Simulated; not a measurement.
Ni diphenylporphyrin (C₃₂H₂₀N₄Ni) was relaxed with r2SCAN-D4 (def2-SVP) in these states: neutral singlet, neutral triplet. The geometries follow in no particular order.

Single mean-field runs in def2-SVP are fitted with def2-universal-jkfit.

A:

```xyz
57

C    -5.363   -4.135    3.809
C    -4.072   -4.645    3.641
C    -3.107   -3.901    2.956
C    -3.421   -2.638    2.429
C    -4.720   -2.133    2.602
C    -5.685   -2.878    3.288
C    -2.390   -1.844    1.697
C    -1.584   -0.967    2.440
C    -1.689   -0.785    3.871
C    -0.744    0.140    4.217
C    -0.069    0.517    2.999
N    -0.592   -0.165    1.929
C     0.968    1.447    2.935
C     1.646    1.840    1.781
C     2.714    2.808    1.760
C     3.116    2.921    0.459
C     2.287    2.018   -0.309
N     1.399    1.369    0.515
C     2.391    1.843   -1.697
C     3.421    2.639   -2.430
C     3.103    3.901   -2.957
C     4.067    4.646   -3.643
C     5.359    4.138   -3.809
C     5.684    2.883   -3.287
C     4.721    2.137   -2.601
C     1.585    0.966   -2.440
C     1.691    0.783   -3.871
C     0.746   -0.143   -4.216
C     0.071   -0.520   -2.998
N     0.593    0.163   -1.928
C    -0.965   -1.450   -2.934
C    -1.644   -1.842   -1.781
C    -2.713   -2.809   -1.760
C    -3.116   -2.922   -0.459
C    -2.287   -2.019    0.309
N    -1.397   -1.371   -0.515
H    -6.118   -4.716    4.345
H    -3.814   -5.628    4.046
H    -2.095   -4.297    2.822
H    -4.968   -1.149    2.193
H    -6.693   -2.473    3.415
H    -2.398   -1.304    4.513
H    -0.514    0.541    5.204
H     1.277    1.911    3.875
H     3.099    3.328    2.638
H     3.899    3.553    0.042
H     2.091    4.295   -2.825
H     3.807    5.628   -4.049
H     6.114    4.722   -4.346
H     6.693    2.480   -3.414
H     4.971    1.154   -2.191
H     2.400    1.302   -4.513
H     0.517   -0.544   -5.204
H    -1.275   -1.914   -3.874
H    -3.098   -3.329   -2.638
H    -3.899   -3.553   -0.042
Ni    0.001   -0.001    0.000
```

B:

Cartesian coordinates in Å:
```
C -7.715 -0.646 0.312
C -7.097 0.555 0.670
C -5.705 0.672 0.615
C -4.916 -0.412 0.201
C -5.544 -1.616 -0.157
C -6.936 -1.732 -0.101
C -3.431 -0.288 0.140
C -2.834 0.156 -1.034
C -3.591 0.504 -2.209
C -2.686 0.889 -3.151
C -1.390 0.772 -2.543
N -1.478 0.322 -1.243
C -0.222 1.082 -3.212
C 1.031 0.976 -2.642
C 2.237 1.302 -3.353
C 3.267 1.079 -2.490
C 2.675 0.619 -1.260
N 1.298 0.556 -1.356
C 3.431 0.289 -0.140
C 4.916 0.412 -0.201
C 5.703 -0.675 -0.613
C 7.095 -0.561 -0.669
C 7.716 0.641 -0.314
C 6.939 1.728 0.098
C 5.547 1.615 0.154
C 2.834 -0.153 1.035
C 3.591 -0.501 2.210
C 2.686 -0.885 3.153
C 1.390 -0.768 2.544
N 1.477 -0.319 1.243
C 0.222 -1.079 3.213
C -1.032 -0.973 2.643
C -2.237 -1.301 3.353
C -3.267 -1.079 2.490
C -2.675 -0.617 1.260
N -1.298 -0.553 1.357
H -8.805 -0.737 0.355
H -7.701 1.408 0.994
H -5.217 1.611 0.894
H -4.931 -2.462 -0.480
H -7.414 -2.675 -0.383
H -4.676 0.452 -2.279
H -2.857 1.226 -4.173
H -0.293 1.429 -4.244
H 2.266 1.655 -4.383
H 4.336 1.208 -2.648
H 5.213 -1.614 -0.889
H 7.698 -1.415 -0.992
H 8.805 0.730 -0.358
H 7.419 2.671 0.377
H 4.935 2.463 0.476
H 4.676 -0.449 2.281
H 2.857 -1.221 4.175
H 0.293 -1.426 4.245
H -2.266 -1.655 4.383
H -4.336 -1.209 2.648
Ni 0.000 0.001 0.000
```

Question: Judge from the bond lengths which geometry belongs to which state (an estimate).

Answer: A is the neutral triplet (N30–Ni57 2.024 Å, N12–Ni57 2.024 Å, N18–Ni57 2.024 Å); B is the neutral singlet (N30–Ni57 1.957 Å, N12–Ni57 1.957 Å, N18–Ni57 1.958 Å).

A triplet lies near this restricted singlet, and broken spin symmetry wasn't tried. At PBE0-D4/def2-SVP a singlet lies 0.16 eV below the neutral triplet.

Run times: of two timed runs behind this (r2SCAN-D4/def2-SVP relaxation; inputs of 57 atoms), the shorter took 74 s of wall time and the longer 1.9 min, on one NVIDIA H100 GPU, with 2 threads of AMD EPYC 7R13. Launch command: `dft run in.yaml --threads 2 --pin off --events-out ev --progress --plain --max-ram 32768MiB --backend cuda --devices 0, --max-vram 18GiB`. The hosts and some GPUs were shared with other jobs. The program was a development build.
